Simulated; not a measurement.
The same atomization along the group O, S, Se, Te.

Computed with an electronic-structure code on PBE0-D4/def2-TZVP structures; ΔE is electronic, products minus reactants. CCSD(T)/CBS adds triple-zeta CCSD(T) − MP2 to the extrapolated MP2 energy (def2 sets, frozen cores). This one scheme is used for every species, atoms too. DFT in def2-TZVPP. Open shells (•) are unrestricted, without spin–orbit coupling. Spin–orbit coupling would lower the free atoms: a little for C, Cl, O, S; clearly for Se; strongly for Te. Elements past krypton have def2 core potentials. For Se, Te outer-core shells are correlated without core-valence functions, so the limit isn't a true one: a few kJ/mol of doubt a bond, and 10 to 20 or more in all where bonds break to atoms. Scalar relativity is left out up to krypton. One conformer a species, not always the lowest.

```tsv
reaction	CCSD(T)/def2-SVP (eV)	B2PLYP (eV)	ωB97M-V (eV)
`C=C(O)Cl` → 2 C• + Cl• + 3 H• + O•	26.44	27.71	28.15
`C=C(S)Cl` → 2 C• + Cl• + 3 H• + S•	24.48	25.73	26.25
`C=C(Cl)[SeH]` → 2 C• + Cl• + 3 H• + Se•	23.73	24.92	25.27
`C=C(Cl)[TeH]` → 2 C• + Cl• + 3 H• + Te•	22.80	24.09	24.40
```

(1) Give the CCSD(T)/CBS values in the same order. (Best estimate.)

Largest T1 diagnostic: 0.011, for `C=C(Cl)[TeH]`.

Results:

(1) Computed: 28.00, 26.06, 25.30, 24.55 eV.

For atomizations the MP2-based limit and the directly extrapolated one differ by several kJ/mol either way, and by 10 to 25 for some Ge, Se and Sn compounds, so smaller differences from it don't rank the levels.

Wall times of runs on species here (7 atoms): PBE0-D4/def2-TZVPP single point (4 runs), 1.4 to 4.2 s each; B97M-V/def2-TZVPP single point (4 runs), 3.3 to 13 s each; PBE0-D4/def2-TZVP relaxation (4 runs), 10 to 41 s each; PBE0-D4/def2-TZVP vibrational analysis (4 runs), 44 s to 2.5 min each. They ran on 2 threads of various Arm Neoverse and Intel Xeon processors. The hosts were shared, so the times are rough. The program was a development build.
